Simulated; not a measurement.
Ideal-gas functions of ClH2OSn (`[OH][SnH][Cl]`) radical at 298.15 K and 1 bar, from a frequency run at PBE0-D4/def2-TZVP.

Molar mass 172.18 g/mol, point group C1 (symmetry number 1), electronic degeneracy 2, moments of inertia 53.499, 177.827, 226.236 u Å². Harmonic wavenumbers (cm⁻¹, unscaled): 125, 250, 352, 477, 497, 614, 825, 1765, 3876.

Use S(trans) = R[1.5 ln M + 2.5 ln T − 1.1517]; rotational temperatures θ = 24.2544 K / I; S(rot) = R[ln(√π/σ · √(T³/θAθBθC)) + 1.5]; for each mode x = 1.438777 ν̃/T, S = R[x/(eˣ − 1) − ln(1 − e⁻ˣ)] and H = RT x/(eˣ − 1); 1 cm⁻¹ = 0.0119627 kJ/mol; R = 8.31446 J/(mol·K).

Question: By hand: the entropy, in J/(mol·K).

Answer: Translation 173.1. Rotation: θ = 0.4534, 0.1364, 0.1072 K, giving 109.1. Vibration, mode by mode: 12.64, 7.24, 4.84, 3.00, 2.79, 1.78, 0.79, 0.02, 0.00, in all 33.1. Electronic 5.8. Sum 321.1 J/(mol·K).

Question: By hand: H − E and G − E in kJ/mol, counted from the electronic energy.

Answer: Zero-point energy ½ × 8781 × 0.0119627 = 52.5; thermal vibration 5.8; translation, rotation and pV give 4 RT = 9.9. H − E = 68.2 kJ/mol, and G − E = 68.2 − 298.15 × 321.1/1000 = -27.5 kJ/mol.

Vibration gives 10 % of the entropy, 12.6 J/(mol·K) of it from the mode under 150 cm⁻¹: soft modes count most, and the harmonic formula is weakest for them. The sum counts one conformer and one mirror image; others add a mixing term.

Wall-clock times of runs on this molecule (5 atoms): PBE0-D4/def2-TZVP relaxation, 23 s; PBE0-D4/def2-TZVP vibrational analysis, 80 s. They ran on 2 threads (processor not recorded). The program was a development build.
